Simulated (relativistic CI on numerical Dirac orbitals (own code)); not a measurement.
**Sensitivity of the levels of Ac VI to α and to the nuclear radius**

Calculated at this level of theory: Dirac-Coulomb-Breit CI, KLI orbitals optimised for each configuration, valence Slater integrals scaled by 0.85, P86 correlation energy added to each configuration, derivatives by finite differences, QED left out (own radial code, finite nucleus).

Configurations in the expansion (outside the closed core [Xe] 4f14 5d10): 6s²6p⁴, 6s6p⁵, 6s²6p³6d, 6s²6p³5f, 6p⁶, 6s²6p³6f. Double excitations out of closed p, d and f shells are left out; levels of such configurations are missing from the list, as are those of other unlisted configurations, and high levels can miss mixing partners.

With x = (α/α₀)² − 1 an excitation energy changes as ω = ω₀ + qx; K = 2q/ω₀ is the relative enhancement. Terms are leading LS components, so labels can repeat. The field-shift factor is F = δν/δ⟨r²⟩ for the transition from the lowest level.

Lowest level 6s²6p⁴ ³P2.

```csv
Level,ω₀ (cm⁻¹),q (cm⁻¹),K,F (GHz/fm²)
6s²6p⁴ ¹S0,13880.6,2685,0.387,-4.45
6s²6p⁴ ³P1,60533.6,90030,2.97,-37.5
6s²6p⁴ ¹D2,67737.4,88950,2.63,-36.7
6s²6p⁴ ³P0,135223.7,179700,2.66,-79.5
6s²6p³5f ³G3,144278.8,36200,0.502,-9.43
6s²6p³5f ⁵F4,147403.8,39270,0.533,-9.78
6s²6p³5f ⁵F2,149403.2,39800,0.533,-10.9
6s²6p³5f ⁵F1,151443.0,41430,0.547,-11.5
6s²6p³5f ⁵F5,151914.3,40980,0.54,-8.95
6s²6p³5f ³D3,153089.9,40640,0.531,-8.9
6s²6p³5f ³F4,161697.3,38330,0.474,-8.55
6s²6p³5f ³F2,165516.1,42240,0.51,-9.2
6s²6p³6d ³F°2,170858.9,6975,0.0816,5.08
6s²6p³6d ⁵D°1,173304.7,14170,0.163,-13.1
6s²6p³6d ⁵D°3,174335.4,6166,0.0707,17.7
6s²6p³6d ³P°0,174959.4,6590,0.0753,16.4
6s²6p³6d ³P°2,177562.4,39730,0.447,-90.1
6s²6p³6d ³F°4,179345.7,9858,0.11,19.6
6s²6p³6d ³D°3,198832.3,13890,0.14,17.3
6s²6p³5f ³G3,198891.9,122500,1.23,-45.5
6s²6p³6d ³P°1,199014.7,33430,0.336,-44.5
6s²6p³5f ³F2,199497.2,121000,1.21,-45
6s²6p³5f ⁵F4,201088.8,124600,1.24,-44.9
```

At this charge configurations can still be misplaced by up to about 7 % of their energy. Levels and lines within the n = 5 or 6 shells can be off by up to 10 % or somewhat more, and those that change n by about 2 %, since core polarisation is missing. Levels that differ in their count of f electrons can be misplaced by several ten thousand cm⁻¹, since the correlation energy of f electrons is missing or only estimated; rates across such gaps can be off by orders of magnitude.
